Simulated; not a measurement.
A set of 12 reactions (group exchange), with CCSD(T)/CBS values in kJ/mol:

```tsv
reaction	ΔE
`C=C(N)S[SiH3]` + `N[SiH2][SiH3]` → `N[SiH2][SiH2][SiH3]` + `C=C(N)S`	53.5
`[SiH3]C[S][GaH2]` + `C=CC(=O)O` → `O=[C](O)[GaH2]` + `C=CSC[SiH3]`	141.0
`C#[C][GaH][CH3]` + `CC1CCCCC1` → `CC1(C)CCCCC1` + `C#[C][GaH2]`	34.8
`C/[C]([AlH2])=C\F` + `C/C(O)=C/Cl` → `O/[C]([AlH2])=C\Cl` + `CC(C)=CF`	12.9
`COB(Cl)OC` + `[CH3][Cd][F]` → `C[CH2][Cd][F]` + `COB(O)Cl`	-35.8
`BOC(C)F` + `CC` → `CCC(C)F` + `BO`	-21.8
`NB(O)CF` + `F[SiH2]F` → `NB(O)[SiH2]F` + `FCF`	226.1
`C=NB(O)F` + `C#COC(C)F` → `C=NB(F)F` + `C#COC(C)O`	-24.4
`B[NH][Al]([CH3])[CH3]` + `CB(O)F` → `BCB(O)F` + `[CH3][Al]([CH3])[NH2]`	124.3
`N/C(Cl)=[CH]/[GeH3]` + `[SiH3]C=S` → `[SiH3][C](=S)[GeH3]` + `C=C(N)Cl`	6.0
`N[SiH2][SeH]` + `BF` → `N[SiH2]BF` + H₂Se	105.7
`C[O][Mg][NH2]` + `[SiH3]SS` → `C[SiH2]SS` + `[NH2][Mg][OH]`	-108.3
```

Gas-phase electronic energies from the program, PBE0-D4/def2-TZVP geometries. CCSD(T)/CBS is the MP2 limit (def2-TZVPP, def2-QZVPP) plus CCSD(T) − MP2 in def2-TZVPP, frozen cores. This one scheme is used for every species. Double bonds are as drawn, so ΔE can hold a change between cis and trans. Functionals use def2-TZVPP. def2 core potentials past Kr. For Cd, Ga, Ge, Mg, Se outer-core shells are correlated without core-valence functions, which leaves a few kJ/mol of doubt a bond. Scalar relativity is left out up to krypton. One conformer a species, not always the lowest.

Question: Give the mean, mean absolute and largest difference (level minus CCSD(T)/CBS, kJ/mol) for: PBE-D4, r2SCAN-D4, PBE0-D4, ωB97X-V, B2PLYP, PBE, r2SCAN, HF/def2-TZVPP, MP2/def2-TZVPP, CCSD(T)/def2-TZVPP, MP2/def2-QZVPP, SCS-MP2/def2-QZVPP, MP2/CBS(def2), CCSD/CBS(def2). (Best estimate.)

Answer: the program gave:
```json
{"level": "PBE-D4", "mean": "-4.8", "mean absolute": "6.7", "largest": "-32.7"}
{"level": "r2SCAN-D4", "mean": "-0.6", "mean absolute": "3.2", "largest": "-12.8"}
{"level": "PBE0-D4", "mean": "-2.3", "mean absolute": "4.1", "largest": "-22.7"}
{"level": "ωB97X-V", "mean": "-0.4", "mean absolute": "4.9", "largest": "-14.7"}
{"level": "B2PLYP", "mean": "1.5", "mean absolute": "3.3", "largest": "7.4"}
{"level": "PBE", "mean": "-4.0", "mean absolute": "8.1", "largest": "-31.8"}
{"level": "r2SCAN", "mean": "-0.4", "mean absolute": "3.5", "largest": "-12.5"}
{"level": "HF/def2-TZVPP", "mean": "8.2", "mean absolute": "8.2", "largest": "21.7"}
{"level": "MP2/def2-TZVPP", "mean": "0.8", "mean absolute": "3.8", "largest": "8.1"}
{"level": "CCSD(T)/def2-TZVPP", "mean": "-0.4", "mean absolute": "2.5", "largest": "-5.7"}
{"level": "MP2/def2-QZVPP", "mean": "1.0", "mean absolute": "4.3", "largest": "10.8"}
{"level": "SCS-MP2/def2-QZVPP", "mean": "1.8", "mean absolute": "2.7", "largest": "7.5"}
{"level": "MP2/CBS(def2)", "mean": "1.1", "mean absolute": "4.6", "largest": "12.7"}
{"level": "CCSD/CBS(def2)", "mean": "0.9", "mean absolute": "1.1", "largest": "3.3"}
```

The largest T1 diagnostic in the set is 0.017, for `O=[C](O)[GaH2]` (customary mark 0.02).

CCSD(T)/CBS is a level of theory with its own doubt, and the functionals carry their triple-zeta basis error, so these figures describe this set and don't rank the functionals.

Wall times of runs on species here (3 to 24 atoms): PBE-D4/def2-TZVPP single point (48 runs), 0.4 to 18 s each on 2 to 5 threads, plus one NVIDIA H100 GPU for 2 of the runs; r2SCAN-D4/def2-TZVPP single point (48 runs), 0.7 to 15 s each on 2 to 5 threads, plus one NVIDIA H100 GPU for 2 of the runs; wB97X-V/def2-TZVPP single point (48 runs), 0.95 to 29 s each on 2 to 5 threads, plus one NVIDIA H100 GPU for 2 of the runs; MP2/def2-QZVPP single point (40 runs), 2.5 to 39 s each on 2 to 5 threads, plus one NVIDIA H100 GPU for 3 of the runs; PBE0-D4/def2-TZVP relaxation (48 runs), 1.9 s to 3.1 min each on 2 to 5 threads, plus one NVIDIA H100 GPU for 4 of the runs; PBE0-D4/def2-TZVP vibrational analysis (31 runs), 2.1 s to 6.3 min each on 2 to 4 threads. They ran on various AMD EPYC, Arm Neoverse and Intel Xeon processors (where recorded). Some hosts and some GPUs were shared, and the program was a development build.
